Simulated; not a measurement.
Reaction (formal exchange of groups at the Al–Sn bond): `[BH2][SnH2][AlH][CH3]` + `ClCCl` → `[CH3][AlH][Cl]` + `[BH2][SnH2][CH2]Cl`

Computed with an electronic-structure code on PBE0-D4/def2-TZVP structures; ΔE is electronic, products minus reactants. CCSD(T)/CBS adds triple-zeta CCSD(T) − MP2 to the extrapolated MP2 energy (def2 sets, frozen cores). This one scheme is used for every species. DFT in def2-TZVPP. Elements past krypton have def2 core potentials. For Sn outer-core shells are correlated without core-valence functions, which leaves a few kJ/mol of doubt a bond. Each species was taken in one conformer, which may not be the lowest. Close contacts that the SMILES don't draw, and that count in the energies: Cl···B 2.10 Å in `[BH2][SnH2][CH2]Cl`.

```
          level  ΔE (kJ/mol)
   CAM-B3LYP-D4       -177.4
        r2SCANh       -182.4
      CAM-B3LYP       -174.1
CCSD/def2-TZVPP       -174.5
```

(1) What does CCSD(T)/CBS give? (An estimate is asked.)

Largest T1 diagnostic among the species: 0.014.

## Answers

(1) Computed: -183.3 kJ/mol. The listed levels differ from it by 5.9, 0.9, 9.2, 8.8 kJ/mol.

At CCSD(T), def2-SVP lies +3.5 kJ/mol from the extrapolated value and def2-TZVPP +2.9 kJ/mol. The D4 term adds −6.9 kJ/mol with B3LYP and −3.3 kJ/mol with PBE0; it sums over pairs of atoms, weighted by their polarisabilities, and B3LYP, whose exchange is more repulsive, gets the larger term.

CCSD(T)/CBS has its own doubt, a few kJ/mol and more with outer-core shells, so smaller differences from it don't rank the levels.

B3LYP here is the variant with VWN-RPA as its local correlation; programs differ in this.

Wall-clock times of runs on species here (5 to 12 atoms): PBE0-D4/def2-TZVPP single point (4 runs), 1.4 to 3 s each; CAM-B3LYP-D4/def2-TZVPP single point (4 runs), 1.6 to 3.3 s each; PBE0-D4/def2-TZVP relaxation (4 runs), 8 to 81 s each; PBE0-D4/def2-TZVP vibrational analysis (4 runs), 12 s to 2.2 min each. They ran on 2 to 4 threads of various Arm Neoverse and Intel Xeon processors (where recorded). Some hosts were shared, so the times are rough. The program was a development build.
